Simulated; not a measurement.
`C[S][Zn][OH]` and `C[S][ZnH]` differ in one atom or group.

PBE0-D4/def2-TZVP geometries, multiplicity 1. Each molecule was computed in one conformer, which needn't be the lowest.

Scalar relativity is left out up to krypton.

```json
{"property": "HOMO energy (ωB97M-V/def2-TZVPP) / eV", "`C[S][Zn][OH]`": "-9.04"}
{"property": "size of the dipole moment (ωB97M-V/def2-TZVPP) / D", "`C[S][Zn][OH]`": "1.89"}
{"property": "HOMO energy (B3LYP/def2-TZVPP) / eV", "`C[S][Zn][OH]`": "-6.63"}
{"property": "size of the dipole moment (B3LYP/def2-TZVPP) / D", "`C[S][Zn][OH]`": "1.91"}
{"property": "HOMO–LUMO gap (PBE/def2-TZVPP) / eV", "`C[S][Zn][OH]`": "3.94"}
{"property": "HOMO–LUMO gap (ωB97M-V/def2-TZVPP) / eV", "`C[S][Zn][OH]`": "9.73"}
```

(1) Give the same properties after the change, and the shifts. (Estimate.)

## Answers

(1) The calculation gave: 
| property | `C[S][ZnH]` | shift |
| --- | --- | --- |
| HOMO energy (ωB97M-V/def2-TZVPP) / eV | -8.84 | 0.20 |
| size of the dipole moment (ωB97M-V/def2-TZVPP) / D | 1.39 | -0.50 |
| HOMO energy (B3LYP/def2-TZVPP) / eV | -6.44 | 0.19 |
| size of the dipole moment (B3LYP/def2-TZVPP) / D | 1.38 | -0.53 |
| HOMO–LUMO gap (PBE/def2-TZVPP) / eV | 3.87 | -0.07 |
| HOMO–LUMO gap (ωB97M-V/def2-TZVPP) / eV | 9.39 | -0.34 |

Dipoles are sizes alone; their direction can turn.

B3LYP here is the variant with VWN-RPA as its local correlation; programs differ in this.

Positive LUMOs are unbound, so they and the gaps depend on the basis.

Wall-clock times of runs on species here (7 to 8 atoms): PBE0-D4/def2-TZVPP single point (2 runs), 1.5 to 1.9 s each; B97M-V/def2-TZVPP single point, 4.7 s; wB97M-V/def2-TZVPP single point (2 runs), 6 s each; PBE0-D4/def2-TZVP relaxation (2 runs), 11 to 35 s each; PBE0-D4/def2-TZVP vibrational analysis, 43 s. They ran on 4 threads of Arm Neoverse V2 or Intel Xeon Platinum 8488C. The hosts were shared, and the program was a development build.
